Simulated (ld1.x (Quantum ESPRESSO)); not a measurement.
**Building the PAW potential for Yb (Z = 70) (PBE, scalar-relativistic).**

- Element: ytterbium (Yb)
- Generator: ld1.x (Quantum ESPRESSO) 7.5
- Type: PAW
- Functional: PBE
- Relativity: scalar-relativistic
- Frozen core: [Kr] 4d10 4f13
- Valence charge: 11
- Reference configuration: 5s2 5p6 5d2 6s1 6p0
- Partial waves: 5s (bound): rcut 1.55, rcutus 1.80 bohr; 6s (bound): rcut 1.55, rcutus 1.80 bohr; 5p (bound): rcut 2.30, rcutus 2.65 bohr; 6p (bound, empty): rcut 2.30, rcutus 2.65 bohr; 5d (bound): rcut 1.65, rcutus 2.05 bohr; 5d channel at 4.75 Ry: rcut 1.65, rcutus 2.05 bohr
- Local potential: all-electron potential smoothed inside 2.55 bohr (lloc = -1)
- Core correction: Bessel-smoothed model core, default radius (core density twice the valence density)
- Augmentation charge: PSQ, inside the norm-conserving radii

All-electron outer shells of the reference configuration (PBE, scalar-relativistic, ld1.x):

```tsv
shell	level (eV)	outermost node (bohr)	outermost maximum (bohr)
4d	-184.41	0.24	0.49
5s	-58.27	0.58	1.07
5p	-30.04	0.62	1.22
4f	-8.59	–	0.48
6s	-4.31	1.44	3.16
5d	-1.40	0.70	1.89
6p	-1.28	1.77	4.49
```

Calculated quality:

```json
{
  "Cutoffs needed": "18 Ry and 30 Ry (the cutoffs (Ry, on a coarse ladder) from which the occupation-weighted sum of valence levels, in a spherical-Bessel basis at the reference potential, stays within 10 and 1 mRy of its value at 400 Ry)",
  "Ghost test": "no extra level below or beside the all-electron valence levels (s, p, d, f tested) (spherical-Bessel basis up to 400 Ry, 20 bohr box)",
  "Configuration tests": "test run stopped at test 1 of 7 (negative rho)",
  "Lowest eigenvalue of the overlap operator": "0.07 (p channel)",
  "Density cutoff estimated by the generator": "158 Ry"
}
```

Generation and tests took about 1.5 s on one core of a shared server CPU.
